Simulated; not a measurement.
Results of a calculation; reference values are marked as such.
Pu II, 93 electrons, occupied as [Rn] 5f6 7s1 (the NIST ground configuration).

Level of theory: Dirac Kohn-Sham, BLYP, spin-unpolarised, spherical densities, finite nucleus; open shells are shared between the two j in proportion to 2j + 1; Fermi nuclear charge, rms radius 5.8948 fm (a radial shooting solver on a logarithmic mesh with Libxc functionals).

Energy parts (eV):
| part | energy |
|---|---|
| total | -807382.27 |
| kinetic | 998892.36 |
| electron-nucleus | -2092557.34 |
| Hartree | 299869.77 |
| exchange-correlation | -13587.06 |

Orbitals (lengths in bohr, moments of r in powers of bohr; <r^-3> diverges for s and p1/2):
orbital     occ.  eigenvalue (eV)      <r^2>  <r^-3>
1s1/2          2        -121884.8  0.0002466       -
2s1/2          2        -22955.93   0.003618       -
2p1/2          2        -22180.20   0.002477       -
2p3/2          4        -17918.36   0.003639   38230
3s1/2          2        -5838.012    0.02341       -
3p1/2          2        -5478.572    0.02096       -
3p3/2          4        -4491.101    0.02705    9571
3d3/2          4        -3915.657    0.02024    1707
3d5/2          6        -3717.640    0.02185    1297
4s1/2          2        -1508.788     0.1081       -
4p1/2          2        -1344.520     0.1074       -
4p3/2          4        -1084.266     0.1344    2555
4d3/2          4        -821.1810     0.1331   429.5
4d5/2          6        -773.6297     0.1416   317.3
4f5/2          6        -427.4577     0.1335   79.39
4f7/2          8        -414.8348     0.1376   74.09
5s1/2          2        -341.0465     0.4583       -
5p1/2          2        -275.9884     0.4952       -
5p3/2          4        -212.7158     0.6207   618.2
5d3/2          4        -117.0156     0.7794   86.59
5d5/2          6        -107.6105     0.8335   62.94
6s1/2          2         -54.6743      2.257       -
6p1/2          2         -35.9347      2.860       -
6p3/2          4         -26.0511      3.874   90.82
7s1/2          1          -8.9632      15.95       -
5f5/2    2.57143          -8.4166      2.469   6.836
5f7/2    3.42857          -7.3981      2.718   6.104

The highest occupied level is 5f7/2 at -7.398 eV. The density falls to 0.001 e/bohr^3 at r = 4.60 bohr. Summed over all electrons, <r^2> = 74.55 bohr^2, which gives a Langevin (diamagnetic) susceptibility term of -59 x 10^-6 cm^3/mol. The electron density at the nucleus is 7.247e+06 e/bohr^3. For comparison, the ionisation energy in NIST's Atomic Spectra Database is 11.5 eV (semi-empirical). In exact Kohn-Sham theory the highest level is minus the ionisation energy, but local and semilocal functionals leave it too shallow, through self-interaction and a potential that decays too fast; potentials with the right tail come closer.

Beside tabulated values, note that spin-unpolarised runs miss the spin-polarisation part of the exchange energy of open shells.

Cost: the run behind this needed 0.2 s of wall time on one thread (processor not recorded).
